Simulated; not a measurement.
```xyz
13

C     0.176    0.942    1.839
Al    0.163    0.064    0.092
C     1.848   -0.239   -0.853
Ge   -1.972   -0.676   -0.944
H     0.652    1.927    1.773
H     0.771    0.362    2.554
H    -0.820    1.078    2.265
H     2.529   -0.840   -0.240
H     2.360    0.712   -1.037
H     1.727   -0.744   -1.813
H    -1.986   -2.195   -1.230
H    -3.227   -0.389   -0.092
H    -2.221   -0.002   -2.313
```

The species carries charge 0 and has multiplicity 1.

Task: List the PBE/def2-TZVPP orbital energies in eV (the Gaussian-basis code of the program). (Estimate.)

Result: The calculation gave: Occupied: -10803.75, -1506.34, -1337.15, -1190.56, -1190.56, -1190.55, -268.23, -268.23, -161.70, -113.15, -113.14, -113.11, -106.61, -68.75, -68.50, -68.45, -28.98, -28.98, -28.91, -28.90, -28.90, -16.82, -16.56, -13.23, -9.70, -9.67, -9.45, -9.44, -9.09, -7.90, -7.88, -6.64, -6.05. Lowest empty: -2.08, -0.63, -0.12, 0.62, 1.03, 1.08, 1.42, 1.93.
